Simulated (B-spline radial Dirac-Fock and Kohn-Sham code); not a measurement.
## The M4-N45N45 Auger spectrum of U⁵⁺

System: uranium as U⁵⁺ in the configuration [Rn] 5f1.

Method: Dirac-Fock ΔSCF + Breit + QED. Computed with an atomic code on a B-spline grid. The two-hole levels come from diagonalising the Coulomb interaction among the jj configurations; intensities are independent-particle Coulomb rates. Kinetic energies are from the vacuum level. Electron correlation is not included. Open outer shells are spectators and are not coupled to the holes.

```
kinetic energy (eV)  J  leading jj holes (weight)  leading LS term (weight)  intensity (%)
             2040.4  0                N4N4 (0.99)                ³P0 (0.51)            8.4
             2052.3  2                N4N4 (1.00)                ³F2 (0.61)           25.6
             2090.0  4                N4N5 (0.99)                ¹G4 (0.86)           28.9
             2090.8  1                N4N5 (1.00)                ³P1 (1.00)            8.9
             2092.9  2                N4N5 (1.00)                ³P2 (0.51)           13.2
             2097.5  3                N4N5 (1.00)                ³F3 (1.00)           14.4
             2125.0  0                N5N5 (0.99)                ¹S0 (0.51)            0.0
             2134.7  2                N5N5 (1.00)                ¹D2 (0.49)            0.4
             2139.0  4                N5N5 (0.99)                ³F4 (0.86)            0.1
```

The strongest line, by its leading LS label ¹G4, lies at 2090.0 eV. The mean weight of the leading component is 1.00 in jj and 0.70 in LS coupling, so jj labels describe these levels better.
